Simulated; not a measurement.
The numbers below are computed, except where a source is named.
All-electron atom: the chromium ion Cr20+ in [He] 2s1.75 3d0.25 (fractional occupations, a model configuration).

Level of theory: non-relativistic Kohn-Sham, TPSS, spin-polarised, spherical densities, point nucleus; open shells are filled with parallel spins first; meta-GGA in the generalised Kohn-Sham scheme (a radial shooting solver on a logarithmic mesh with Libxc functionals).

Energy parts (hartree):
total: -674.65070
kinetic: 674.54856
electron-nucleus: -1383.74284
Hartree: 53.44719
exchange-correlation: -18.90361

Orbitals (lengths in bohr, moments of r in powers of bohr; r(max) is where P^2 peaks):
orbital,occ.,eigenvalue (hartree),r(max)
1s up,1,-259.4742,0.04215
1s down,1,-259.4262,0.04215
2s up,1,-58.51685,0.2300
2s down,0.75,-58.27527,0.2302
3d up,0.25,-23.60406,0.4240

The highest occupied level is 3d up at -642.30 eV. Summed over all electrons, <r^2> = 0.2267 bohr^2, which gives a Langevin (diamagnetic) susceptibility term of -0.18 x 10^-6 cm^3/mol. The density falls to 0.001 e/bohr^3 at r = 1.09 bohr.

Empty levels of this run are not shown, since the potential may be unsettled where no density lies.

Time and hardware: the calculation behind this needed 0.86 s of wall time on one thread (processor not recorded).
